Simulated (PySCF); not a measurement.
Work out the structure from these simulated measurements.

Elements present: C, F, H and O. Monoisotopic mass: 124.0324 u.

* Dipole: 2.37 D [CAM-B3LYP/def2-SVPD]
* UV, first state: lowest singlet excitation: 3.94 eV (315 nm, f = 0.000) [TDDFT CAM-B3LYP/def2-SVPD]
* Triplet: lowest triplet excitation (Tamm–Dancoff): 3.42 eV [TDA CAM-B3LYP/def2-SVPD]
* Polarisability: 84.6 au [CAM-B3LYP/def2-SVPD]
* Rotational structure: rotational constants A, B, C: 5.108, 0.979, 0.821 GHz [PBE0-D3(BJ)/def2-SVP]
* Valence photoelectron: vertical ionisation energy: 9.66 eV [ΔSCF CAM-B3LYP/def2-SVPD]
* 13C NMR: chemical shifts (computed TMS as zero) by class: 191.7 (1 C), 174.4 (1 C), 138.7 (2 C), 135.9 (1 C), 121.1 (2 C) ppm [GIAO PBE0/pcSseg-1]

The electronic properties come from PySCF, for the isolated species, density fitting. Levels stand in brackets. Isolated species at its PBE0-D3(BJ)/def2-SVP geometry (one conformer only). NMR values are class means; diastereotopic atoms form classes of their own.

Q: Which formula fits the mass and the elements?

A: C7H5FO (calculated 124.0324). No other formula that holds each of these elements comes within 0.0003 u with a fitting electron parity and a possible valence count.

Q: Propose a structure and show how it fits.

A: Numbering: `[O:1]=[CH:2][c:3]1[cH:4][cH:5][c:6]([F:7])[cH:8][cH:9]1`. Its formula, C7H5FO, gives 5 degrees of unsaturation: 1 ring and 4 π bonds in the structure found (Kekulé form). 7 carbons fall into 5 classes; from least to most shielded: aldehyde carbon [C2] (191.7 ppm), aromatic C–F carbon [C6] (174.4 ppm), aromatic CH carbon [C4/C9] (138.7 ppm, 2 C, up to 5.0 ppm apart in this geometry), substituted aromatic carbon [C3] (135.9 ppm), aromatic CH carbon [C5/C8] (121.1 ppm, 2 C). S1 is mainly HOMO−1→LUMO (weight 0.89); the largest Löwdin shares of the orbital it empties are 0.62 on the aldehyde oxygen, 0.16 on the aldehyde carbon, 0.09 on the formyl hydrogen and 0.09 on the substituted aromatic carbon, of the orbital it fills 0.21 on the aldehyde carbon, 0.19 on the aldehyde oxygen, 0.12 on the aromatic C–F carbon and 0.12 on the substituted aromatic carbon. The first electron is taken from the HOMO, whose largest Löwdin shares are 0.22 on the substituted aromatic carbon, 0.18 on the aromatic C–F carbon, 0.12 on an aromatic CH carbon and 0.10 on the aryl fluorine. The optimised geometry has point group Cs and is an asymmetric top. Structure: `O=Cc1ccc(cc1)F`. Computed isomers that give other values at the same levels: `O=Cc1cccc(F)c1` (rotational constant A: 3.684 GHz; this holds for the one conformer computed); `O=Cc1ccccc1F` (rotational constant A: 2.568 GHz; this holds for the one conformer computed); `O=C(F)c1ccccc1` (rotational constant A: 3.847 GHz; this holds for the one conformer computed). The assignments are read from this structure; whether some other isomer fits the data as well wasn't checked.

The values belong to the conformer `[O:1]=[CH:2][c:3]1[cH:4][cH:5][c:6]([F:7])[cH:8][cH:9]1`: O1–C2–C3–C4 -1°.

Wall time of the runs with 14 atoms in the input: PBE0/pcSseg-1 NMR shielding, 20 s; PBE0-D3(BJ)/def2-SVP geometry optimisation (4 runs), 44 s to 2.2 min each; TDDFT CAM-B3LYP/def2-SVPD, 5 min. They ran on one thread of Arm Neoverse V1 (where recorded). The times give a sense of scale, and aren't a controlled comparison. Some hosts were shared with other jobs, which can slow a run.
